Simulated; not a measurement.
Program: an electronic-structure code. Geometries: PBE0-D4/def2-TZVP. ΔE: electronic, gas phase. CCSD(T)/CBS adds triple-zeta CCSD(T) − MP2 to the extrapolated MP2 energy (def2 sets, frozen cores). Functionals use def2-TZVPP. Elements past krypton have def2 core potentials. For Sn outer-core shells are correlated without core-valence functions, which leaves a few kJ/mol of doubt a bond. Each species was taken in one conformer, which may not be the lowest.

Reaction (substitution at a C–C bond): `Cc1cc(C)on1` + `C[NH][SnH2][OH]` → `C[NH][SnH2][O]C` + `Cc1ccno1`

```json
{"level": "ωB97M-V", "ΔE (kcal/mol)": "18.8"}
{"level": "r2SCAN", "ΔE (kcal/mol)": "18.9"}
{"level": "CCSD(T)/def2-TZVPP", "ΔE (kcal/mol)": "18.6"}
{"level": "MP2/def2-QZVPP", "ΔE (kcal/mol)": "20.0"}
```

Question: What does CCSD(T)/CBS give? (Estimate.)

Answer: Computed: +18.9 kcal/mol. The listed levels differ from it by -0.1, 0.0, -0.3, 1.1 kcal/mol.

Largest T1 diagnostic among the species: 0.015.

In def2-TZVPP, CCSD(T) changes the Hartree–Fock value by +0.9 kcal/mol (the triples alone add +0.0 kcal/mol) and MP2 changes it by +2.2 kcal/mol.

CCSD(T)/CBS has its own doubt, a few kJ/mol and more with outer-core shells, so smaller differences from it don't rank the levels.

Wall times of runs on species here: PBE0-D4/def2-TZVP vibrational analysis (2 runs), 2.1 to 2.6 min each. They ran on 2 to 4 threads of AMD EPYC 7R13 or Intel Xeon Platinum 8488C, plus one NVIDIA H100 GPU for one of the runs. Shared hosts and GPUs; development build.
